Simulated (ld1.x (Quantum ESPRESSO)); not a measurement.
**Plane-wave convergence, PAW potential for Sr (Z = 38)**

- Element: strontium
- Generator: ld1.x (Quantum ESPRESSO) 7.5
- Type: PAW
- Functional: PBEsol
- Relativity: scalar-relativistic
- Frozen core: [Ar] 3d10
- Valence charge: 10
- Reference configuration: 4s2 4p6 4d0 5s2 5p0
- Partial waves: 4s (bound): rcut 1.75, rcutus 2.20 bohr; 5s (bound): rcut 1.75, rcutus 2.20 bohr; 4p (bound): rcut 2.50, rcutus 2.80 bohr; 5p (bound, empty): rcut 2.50, rcutus 2.80 bohr; 4d (bound, empty): rcut 3.50, rcutus 4.30 bohr; 4d channel at 0.6 Ry: rcut 3.50, rcutus 4.30 bohr
- Local potential: all-electron potential smoothed inside 2.65 bohr (lloc = -2)
- Core correction: Bessel-smoothed model core, default radius (core density twice the valence density)
- Augmentation charge: PSQ, inside the norm-conserving radii

The pseudo-atom Hamiltonian at the reference potential is diagonalised in spherical Bessel functions j_l(qr) that vanish at 20 bohr, with q² up to the cutoff. All-electron valence levels (Ry): 4s -3.0042, 5s -0.2599, 4p -1.6763, 5p -0.0932, 4d -0.0946.

Question: How do the lowest levels (Ry) of each channel move with the cutoff, and are there ghosts?

Answer:

| cutoff (Ry) | s #1 | s #2 | p #1 | p #2 | p #3 | d #1 | d #2 | f #1 | f #2 | Σ f·Δε (mRy) |
| --- | --- | --- | --- | --- | --- | --- | --- | --- | --- | --- |
| 8 | -2.9952 | -0.2457 | -1.6726 | -0.0728 | 0.0532 | -0.0946 | 0.0504 | 0.0927 | 0.2031 | 68.1 |
| 10 | -3.0022 | -0.2509 | -1.6756 | -0.0770 | 0.0514 | -0.0946 | 0.0504 | 0.0927 | 0.2031 | 26.0 |
| 12 | -3.0038 | -0.2549 | -1.6760 | -0.0833 | 0.0489 | -0.0946 | 0.0503 | 0.0927 | 0.2031 | 12.3 |
| 15 | -3.0039 | -0.2577 | -1.6761 | -0.0919 | 0.0457 | -0.0946 | 0.0503 | 0.0927 | 0.2031 | 5.8 |
| 18 | -3.0040 | -0.2596 | -1.6762 | -0.0929 | 0.0454 | -0.0946 | 0.0503 | 0.0927 | 0.2031 | 1.3 |
| 21 | -3.0041 | -0.2598 | -1.6762 | -0.0929 | 0.0454 | -0.0946 | 0.0503 | 0.0927 | 0.2031 | 0.5 |
| 25 | -3.0042 | -0.2598 | -1.6763 | -0.0931 | 0.0453 | -0.0946 | 0.0503 | 0.0927 | 0.2031 | 0.3 |
| 30 | -3.0042 | -0.2599 | -1.6763 | -0.0931 | 0.0453 | -0.0946 | 0.0503 | 0.0927 | 0.2031 | 0.1 |
| 400 | -3.0042 | -0.2599 | -1.6763 | -0.0932 | 0.0452 | -0.0946 | 0.0503 | 0.0927 | 0.2031 | 0.0 |

Result: no extra level below or beside the all-electron valence levels (s, p, d, f tested); 10 mRy is reached at 15 Ry and 1 mRy at 21 Ry.

Test run stopped at test 4 of 7 (negative rho).

The calculation behind this needed 1.3 s on one thread (processor not recorded).
